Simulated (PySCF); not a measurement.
Compound: W(IH)(CO)5, C8H4N2O5W (singlet state).
SMILES: `[O+]#[C-]->[W](<-[C-]#[O+])(<-[C-]#[O+])(<-[C-]#[O+])(<-[C-]#[O+])<-[c-]1[nH]cc[nH+]1`

The closed-shell ground state was solved at several levels (PySCF, density fitting, gas phase). Geometry: PBE0-D3(BJ)/def2-SVP; no solvent, vibrations or thermal averaging. Atoms past krypton carry effective core potentials; spin–orbit coupling is left out.

| level | basis functions | HOMO (eV) | LUMO (eV) | gap (eV) | dipole (D) |
| --- | --- | --- | --- | --- | --- |
| KT2/pcSseg-1 (def2-TZVP on W) | 315 | -5.20 | -2.22 | 2.98 | 7.93 |
| PBE0/pcSseg-1 (def2-TZVP on W) | 315 | -5.90 | -1.39 | 4.51 | 8.13 |

**Question.** Estimate the row for CAM-B3LYP/def2-SVPD, a basis of 382 functions; the other rows only guide the guess.

**Answer.** HOMO -6.94 eV, LUMO -0.48 eV, gap 6.46 eV, dipole 8.12 D.

**Question.** Over all these levels, which gives the widest orbital gap and which the narrowest?

**Answer.** CAM-B3LYP/def2-SVPD (range-separated hybrid) has the widest, 6.46 eV, and KT2/pcSseg-1 (def2-TZVP on W) (GGA) the narrowest, 2.98 eV. Functional and basis both differ between the two, so the spread mixes both effects.

**Question.** How far do the dipole and the HOMO energy spread over the levels?

**Answer.** The dipole runs from 7.93 to 8.13 D (mean 8.06 D) and the HOMO from -6.94 to -5.20 eV.

Wall time of the runs with 20 atoms in the input: KT2/pcSseg-1 W:def2-TZVP NMR shielding, 66 s; PBE0/pcSseg-1 W:def2-TZVP NMR shielding, 94 s; TDDFT CAM-B3LYP/def2-SVPD, 3.1 min. They ran on 2 threads of Intel Xeon 6975P-C. Each time covers all that its run computed. The hosts were shared with other jobs.
